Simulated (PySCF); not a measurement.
C7H15, charge +1, singlet, geometry from GFN2-xTB (a state made from the parent by changing its charge). Base run: MP2/STO-3G in PySCF.

Here is a job for PySCF.
```python
from pyscf import gto, scf, mp

mol = gto.M(
    atom='''
C     2.931565   -0.831854    1.012515
C     2.268849   -0.231979   -0.224895
C     1.259533    0.769748    0.005730
C     0.105914    0.973370   -0.808862
C    -0.862020    0.071679    0.059210
C    -2.281728    0.220664   -0.507620
C    -3.222098   -0.677306    0.283782
H     2.231505   -1.480141    1.533690
H     3.264799   -0.059365    1.700192
H     3.791912   -1.427700    0.724147
H     1.956207   -0.994912   -0.943763
H     3.043385    0.361717   -0.751536
H     1.356300    1.368496    0.907536
H    -0.287790    1.987255   -0.807676
H     0.165354    0.564567   -1.815062
H    -0.866288    0.384960    1.103522
H    -0.553495   -0.971400    0.000110
H    -2.606035    1.258155   -0.429920
H    -2.289334   -0.065446   -1.559404
H    -3.250163   -0.395039    1.332890
H    -4.225840   -0.575451   -0.122350
H    -2.930606   -1.721630    0.208463
''',
    basis='sto-3g',
    charge=1,
    spin=0,
    verbose=3,
)

mf = scf.RHF(mol)
mf.kernel()

pt = mp.MP2(mf, frozen=7)
pt.kernel()
print('E(MP2) = %.10f' % pt.e_tot)
mf.analyze()
```

Variants of this job, named by their change:

| change | basis functions | E (Eh) | MP2 correlation (Eh) | SCF-reference HOMO (eV) | SCF-reference HOMO-LUMO gap (eV) |
|---|---|---|---|---|---|
| base | 50 | -270.71350 | -0.36086 | -15.87 | 13.18 |
| basis = pcseg-0 | 93 | … | … | … | … |
| basis = 6-31G | 93 | -274.03833 | -0.62034 | -16.53 | 12.59 |
| basis = 3-21G | 93 | -272.63965 | -0.62408 | -16.59 | 12.57 |
| basis = 6-31G* | 128 | -274.41698 | -0.88792 | -16.60 | 12.75 |
| basis = def2-SV(P) | 128 | -274.16231 | -0.87356 | -16.77 | 12.71 |

### Question
Some entries are withheld; supply them.

### Answer

- basis = pcseg-0, E (Eh): -273.36723
- basis = pcseg-0, MP2 correlation (Eh): -0.62986
- basis = pcseg-0, SCF-reference HOMO (eV): -16.79
- basis = pcseg-0, SCF-reference HOMO-LUMO gap (eV): 12.53

Totals compare only among sets that treat the same electrons; sets with core potentials leave the core out.
